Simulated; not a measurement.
Neutral niobium, configuration [Kr] 4d4 5s1. All-electron calculation, scalar-relativistic Kohn-Sham, LDA (Slater exchange, Perdew-Wang correlation), spin-polarised, spherical densities, point nucleus; open shells are filled with parallel spins first (spin-orbit coupling, left out, can overturn this in heavy ions). Program: a radial shooting solver on a logarithmic mesh with Libxc functionals.

Normalised radial functions P(r) = r R(r), r in bohr:

```
   r/bohr * 5s up, o 4d down (the largest magnitude, 0.664, reaches the edge; | marks zero, & curves that meet)
 0.001895                             o*
 0.002548                             o*
 0.003426                             o*
 0.004606                             o*
 0.006193                             o *
 0.008326                             o *
  0.01119                             o *
  0.01505                             o  *
  0.02023                             o  *
   0.0272                             o *
  0.03658                             o*
  0.04917                             *o
  0.06611                           * | o
  0.08889                         *   |  o
   0.1195                         *   |     o
   0.1607                           * |        o
    0.216                             |  *        o
   0.2904                             |     *     o
   0.3905                             |     *  o
    0.525                             * o
   0.7058                    &        |
    0.949         o        *          |
    1.276  o                      *   |
    1.715  o                          |        *
    2.306      o                      |                   *
    3.101            o                |                       *
    4.169                  o          |                   *
    5.605                       o     |          *
    7.535                          o  |   *
    10.13                            o|*
    13.62                             &
```

5s up: eigenvalue -4.669 eV, 4 radial nodes at r = 0.0458, 0.184, 0.517, 1.41 bohr, <r> = 3.58 bohr, 90 % of the charge inside 5.34 bohr. 4d down (empty): eigenvalue -1.459 eV, 1 radial node at r = 0.552 bohr, <r> = 2.36 bohr, 90 % of the charge inside 4.11 bohr.

The run behind this took 0.2 s of wall time on one thread (processor not recorded).
